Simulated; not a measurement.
Starting geometry of a relaxation: [AlH2]+ (intended: SMILES [AlH2+]), every atom displaced at random, sigma 0.20 A.

```xyz
3

Al    -0.0092     0.0818    -0.1683
H      0.2623    -1.6003     0.2842
H     -0.2531     1.5185    -0.1159
```
Charge +1, spin multiplicity 1.

**Question.** Does this structure survive relaxation with frozen-core MP2/def2-TZVP, restricted, and what comes out?

**Answer.** After 5 energy evaluations the energy has fallen by 9.67 kcal/mol and the intended bonds are there. The end point (D∞h): minimum.

Final geometry:
```xyz
3

Al     0.0000     0.0000    -0.0001
H      0.2497    -1.5104     0.1894
H     -0.2497     1.5104    -0.1893
```

Bonds are judged by distance (1.2 times the sum of covalent radii, 1.32 for bridging hydrogen, 1.5 where pieces are held stiffly; atoms across a flat four-ring of two O, N, S or halogen bridges, and doubly bridged s-block atoms, are not joined).

The first relaxation and Hessian took about 4 core-seconds (a rough figure).
